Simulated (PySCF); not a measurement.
C3H2F2O. Atoms are numbered in the order given.

```xyz
8

F      0.9912     1.7423     0.0000
C      0.1575     0.7155     0.0000
C      0.2150    -0.6213     0.0000
F      1.0814    -1.5938     0.0000
O     -1.1311    -0.8875     0.0000
C     -1.3452     0.5744     0.0000
H     -1.8841     0.8760     0.9101
H     -1.8841     0.8760    -0.9101
```

Coordinates come from a B3LYP-D3(BJ)/def2-SVP optimisation.

Level of theory: PBE/pcSseg-1 (PySCF).

GIAO shieldings, no solvent; atoms alike by connectivity are averaged. δ = σ(ref) − σ: ¹⁹F against CFCl3 (σ = 133.6 ppm); ¹³C against TMS (σ = 182.0 ppm); ¹⁷O against H2O (σ = 334.3 ppm); ¹H against TMS (σ = 31.49 ppm), references at their B3LYP-D3(BJ)/def2-TZVP geometries, non-relativistic.

```json
[
 {"nucleus": "¹⁹F", "atoms": "F4", "count": "1", "δ (ppm)": "-112.1"},
 {"nucleus": "¹⁹F", "atoms": "F1", "count": "1", "δ (ppm)": "-199.5"},
 {"nucleus": "¹³C", "atoms": "C3", "count": "1", "δ (ppm)": "144.2"},
 {"nucleus": "¹³C", "atoms": "C2", "count": "1", "δ (ppm)": "115.6"},
 {"nucleus": "¹³C", "atoms": "C6", "count": "1", "δ (ppm)": "74.0"},
 {"nucleus": "¹⁷O", "atoms": "O5", "count": "1", "δ (ppm)": "126.5"},
 {"nucleus": "¹H", "atoms": "H7, H8", "count": "2", "δ (ppm)": "4.95"}
]
```
